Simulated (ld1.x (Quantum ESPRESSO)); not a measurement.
Scattering properties, ultrasoft potential for Cr

ld1.x (Quantum ESPRESSO) 7.5 input, shortened:

```
&input
   title='Cr', zed=24., rel=1, dft='PZ', iswitch=3,
   config='[Ar] 3d5 4s0.75 4p0'
 /
 &inputp
   pseudotype=3, tm=.true., lloc=-1, rcloc=2.20,
   nlcc=.true., rcore=1.45
 /
6
4S  1  0   0.75   0.00  2.25  2.90  0.0
4S  1  0   0.00   3.80  2.25  2.90  0.0
4P  2  1   0.00   0.00  3.25  3.75  0.0
4P  2  1   0.00   3.15  3.25  3.75  0.0
3D  3  2   5.00   0.00  2.00  2.30  0.0
3D  3  2   0.00   0.15  2.00  2.30  0.0
 &test
   configts(1)='3d5 4s0.75 4p0'
 /
```

The phase is arctan(r·u′/u) with u = r·R(r), unwrapped; energies in Ry, scanned from -2 to 5 Ry. A pole is an energy at which the radial function vanishes at the test radius. The pseudo phase is shifted by a multiple of π to meet the all-electron one at the reference energy, and phase errors are pseudo minus all-electron; the curves can meet again beyond the range given. Levels narrower than the energy grid can be missing from the lists of poles.

| channel | radius (bohr) | reference energy (Ry) | poles, all-electron | poles, pseudo | unbroken range about the reference energy with phases within 0.05 rad | phase error 1 Ry above the reference energy (rad) |
| --- | --- | --- | --- | --- | --- | --- |
| s | 4.07 | -0.41 | -0.05, 2.86 | -0.05, 2.73, 4.04 | below 1.1 | +0.005 |
| p | 4.07 | -0.17 | 0.47, 3.46 | 0.53, 4.49 | below 0.9 | +0.046 |
| d | 4.07 | -0.35 | -0.32, 1.46, 4.51 | -0.32, -0.08, 2.21 | below -0.2 | -2.267 |

A Bessel basis up to 400 Ry misses an occupied level by 0.25 Ry, so cutoffs and ghosts were not judged.

Phases in the p channel:

```json
{"E (Ry)": "-2.00", "all-electron": "1.381", "pseudo": "1.383"}
{"E (Ry)": "-1.52", "all-electron": "1.345", "pseudo": "1.348"}
{"E (Ry)": "-1.04", "all-electron": "1.277", "pseudo": "1.282"}
{"E (Ry)": "-0.56", "all-electron": "1.071", "pseudo": "1.077"}
{"E (Ry)": "-0.08", "all-electron": "-0.803", "pseudo": "-0.800"}
{"E (Ry)": "0.40", "all-electron": "-1.540", "pseudo": "-1.520"}
{"E (Ry)": "0.88", "all-electron": "-1.712", "pseudo": "-1.661"}
{"E (Ry)": "1.36", "all-electron": "-1.958", "pseudo": "-1.772"}
{"E (Ry)": "1.84", "all-electron": "-3.596", "pseudo": "-1.981"}
{"E (Ry)": "2.32", "all-electron": "-4.475", "pseudo": "-3.047"}
{"E (Ry)": "2.80", "all-electron": "-4.624", "pseudo": "-4.324"}
{"E (Ry)": "3.28", "all-electron": "-4.692", "pseudo": "-4.550"}
{"E (Ry)": "3.76", "all-electron": "-4.742", "pseudo": "-4.638"}
{"E (Ry)": "4.24", "all-electron": "-4.793", "pseudo": "-4.691"}
{"E (Ry)": "4.72", "all-electron": "-4.871", "pseudo": "-4.732"}
```

Cost: the calculation behind this took 0.96 s of wall time on one thread (processor not recorded).
